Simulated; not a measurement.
Consider the redistribution: `C[O][SnH]([SH])[Cl]` + `Cl[C]1=[CH][GeH2]1` → `[SH][SnH]([Cl])[Cl]` + `CO[C]1=[CH][GeH2]1`.

Isolated molecules relaxed with PBE0-D4/def2-TZVP; ΔE leaves out vibrations. CBS: MP2 limit from def2 TZ/QZ plus the TZ coupled-cluster correction, frozen cores. Functionals use def2-TZVPP. def2 core potentials past Kr. For Ge, Sn outer-core shells are correlated without core-valence functions, which leaves a few kJ/mol of doubt a bond. Scalar relativity is left out up to krypton. One conformer a species, not always the lowest.

```json
{"level": "PBE", "ΔE (kJ/mol)": "-71.3"}
{"level": "SCS-MP2/def2-QZVPP", "ΔE (kJ/mol)": "-62.9"}
```

**Question.** What does CCSD(T)/CBS give? (Estimate.)

**Answer.** Computed: -64.8 kJ/mol. The listed levels differ from it by -6.5, 1.9 kJ/mol.

Largest T1 diagnostic among the species: 0.013.

From PBE to PBE0 (25 % exact exchange), in def2-TZVPP and without D4, ΔE moves by −6.5 kJ/mol. In def2-TZVPP, CCSD(T) changes the Hartree–Fock value by +21.6 kJ/mol (the triples alone add +2.9 kJ/mol) and MP2 changes it by +24.6 kJ/mol.

CCSD(T)/CBS has its own doubt, a few kJ/mol and more with outer-core shells, so smaller differences from it don't rank the levels.

Wall times of runs on species here: PBE0-D4/def2-TZVP vibrational analysis (3 runs), 50 s to 2.4 min each. They ran on 2 to 4 threads of AMD EPYC 7R13 or Arm Neoverse V1 (where recorded), plus one NVIDIA H100 GPU for one of the runs. Some shared hosts and GPUs; development build.
